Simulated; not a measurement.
Reactions of CH$_{8}$BInSi, SMILES `B[SiH2][CH2][InH2]`.

Gas-phase electronic energies from the program, PBE0-D4/def2-TZVP geometries. CCSD(T)/CBS adds triple-zeta CCSD(T) − MP2 to the extrapolated MP2 energy (def2 sets, frozen cores). This one scheme is used for every species. DFT in def2-TZVPP. def2 core potentials past Kr. For Br, Ga, Ge, In, Se outer-core shells are correlated without core-valence functions, which leaves a few kJ/mol of doubt a bond. Scalar relativity is left out up to krypton. One conformer a species, not always the lowest.

```tsv
reaction	MP2/CBS(def2) (eV)	B2PLYP (eV)	ωB97X-V (eV)	CCSD/CBS(def2) (eV)	CCSD(T)/CBS(def2) (eV)
`B[SiH2][CH2][InH2]` + `[NH2][GaH][OH]` → `[OH][GaH][NH][InH2]` + `B[SiH2]C`	-0.43	-0.53	-0.44	-0.43	-0.43
`B[SiH2][CH2][InH2]` + `CCO` → `B[SiH2]OCC` + `[CH3][InH2]`	-0.72	-0.87	-0.81	-0.76	-0.71
`B[SiH2][CH2][InH2]` + `N=CO` → `B[SiH2]C(=N)O` + `[CH3][InH2]`	0.46	0.31	0.35	0.42	0.43
`B[SiH2][CH2][InH2]` + `[CH3][GeH2][O]C=O` → `B[O][GeH2][CH3]` + `O=C[SiH2][CH2][InH2]`	-1.08	-1.11	-0.97	-1.07	-1.05
`B[SiH2][CH2][InH2]` + `C=O` → `O=C[SiH2][CH2][InH2]` + BH₃	-0.07	-0.11	-0.05	-0.02	-0.02
`B[SiH2][CH2][InH2]` + H₂Se → `[SeH][InH2]` + `B[SiH2]C`	-1.31	-1.43	-1.36	-1.34	-1.30
`B[SiH2][CH2][InH2]` + `C=N` → `B[SiH2]N=C` + `[CH3][InH2]`	-0.19	-0.34	-0.26	-0.20	-0.17
`B[SiH2][CH2][InH2]` + `B1CN1` → `[InH2][B]1CN1` + `B[SiH2]C`	-0.08	-0.22	-0.20	-0.14	-0.11
`B[SiH2][CH2][InH2]` + HBr → `B[SiH2]CBr` + `[InH3]`	0.74	0.53	0.52	0.65	0.68
`B[SiH2][CH2][InH2]` + `[SiH3][SiH2][SeH]` → `B[Se][SiH2][SiH3]` + `[SiH3][CH2][InH2]`	-1.25	-1.21	-1.12	-1.13	-1.16
```

Largest T1 diagnostic: 0.016, for `[OH][GaH][NH][InH2]`.

Wall-clock times of runs on species here (2 to 14 atoms): PBE0-D4/def2-TZVPP single point (26 runs), 0.35 to 4.9 s each on 2 to 4 threads, plus one NVIDIA H100 GPU for one of the runs; PBE0-D4/def2-TZVP vibrational analysis (21 runs), 3.5 s to 3.8 min each on 2 to 4 threads. They ran on various AMD EPYC, Arm Neoverse and Intel Xeon processors (where recorded). Some hosts and some GPUs were shared with other jobs. The program was a development build.
